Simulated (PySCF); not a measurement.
# Spinor energies of Th⁴⁶⁺ (thorium, charge +46)

Start: [Kr] 4d8; 4d3/2 filled at m_j = -3/2, -1/2, +1/2, +3/2; 4d5/2 filled at m_j = -1/2, +1/2, +3/2, +5/2. Calculated with PySCF 2.14 in an even-tempered Gaussian basis (16 s from 6.3 bohr⁻², ratio 2.8; 14 p from 8.2 bohr⁻², ratio 2.8; 9 d from 8.2 bohr⁻², ratio 2.8; 3 f from 35 bohr⁻², ratio 3): generalised Hartree-Fock with the X2C-1e Hamiltonian and a Gaussian nucleus; one run each with spin-orbit coupling (SO) switched off, then screened by Boettger's factors.

```csv
spinor shell,electrons,"ε, spin-free (eV)","ε, screened SO (eV)",weight of nominal j (screened SO),"rms radius, screened SO (bohr)"
1s1/2,2,-112479.9,-112410.4,1.000,0.0158
2s1/2,2,-22786.0,-22763.3,1.000,0.0640
2p1/2,2,-19469.0,-21991.8,1.000,0.0537
2p3/2,4,-19469.0,-18554.2,1.000,0.0630
3s1/2,2,-7365.4,-7357.5,1.000,0.162
3p1/2,2,-6419.9,-7011.3,1.000,0.154
3p3/2,4,-6419.9,-6198.0,1.000,0.172
3d3/2,4,-5561.8,-5660.4,1.000,0.149
3d5/2,6,-5561.8,-5490.3,1.000,0.153
4s1/2,2,-3232.8,-3229.9,1.000,0.335
4p1/2,2,-2884.7,-3077.3,1.000,0.334
4p3/2,4,-2884.7,-2810.7,1.000,0.368
4d3/2,4,-2551.6,-2581.1,0.997,0.349
4d5/2,4,-2551.6,-2529.1,0.998,0.358
```

```csv
quantity,spin-free,screened SO
E (hartree),-25014.32647,-25088.14177
M_J,4,4
⟨J²⟩,20.001,20.001
⟨L²⟩,12.001,13.405
⟨S²⟩,2.000,1.910
```

Each row is a mean over spinors that exchange with the open shell spreads, by up to 25.841 eV (4p3/2).

Breit and QED terms are absent; they matter most for the inner s and p1/2 levels.

Densities and radii are taken from the X2C orbitals without a picture-change correction, which distorts them close to the nucleus.

Without spin-orbit coupling the j labels of p, d and f shells carry no meaning; the spin-free column gives the mean over the occupied spinors of each nl shell.

Timing: of two timed runs behind this, the shorter took 6.2 s of wall time and the longer 14 s, on one thread of Intel Xeon Platinum 8375C. The hosts were shared with other jobs, which can slow a run. Work shared with other runs, such as the integrals, isn't counted.
